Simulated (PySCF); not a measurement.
Finite-field polarisability of Zn²⁺ (zinc, charge +2)

[Ar] 3d10, closed-shell 1S. All numbers are calculated (PySCF 2.14, scalar relativity by spin-free X2C-1e, in ANO-RCC-VTZP (6s5p3d2f1g, 59 functions)). Frozen: [Ar]. Energy changes in a uniform field (μhartree):

| axis | F (au) | HF | MP2 | CCSD | CCSD(T) |
| --- | --- | --- | --- | --- | --- |
| x | 0.0098 | -99.732 | -116.105 | -110.295 | -112.743 |
| x | 0.0196 | -399.040 | -464.612 | -441.347 | -451.158 |

**Question.** Derive α along x at CCSD(T) from the two fields.

**Answer.** With ΔE = −αF²/2 − γF⁴/24, α = −(16 ΔE(F) − ΔE(2F))/(6F²) = 2.348 bohr³.

**Question.** And the mean polarisability at each level?

**Answer.** HF 2.077, MP2 2.418, CCSD 2.297, CCSD(T) 2.348 bohr³.

The basis has no added diffuse functions, which lowers α.
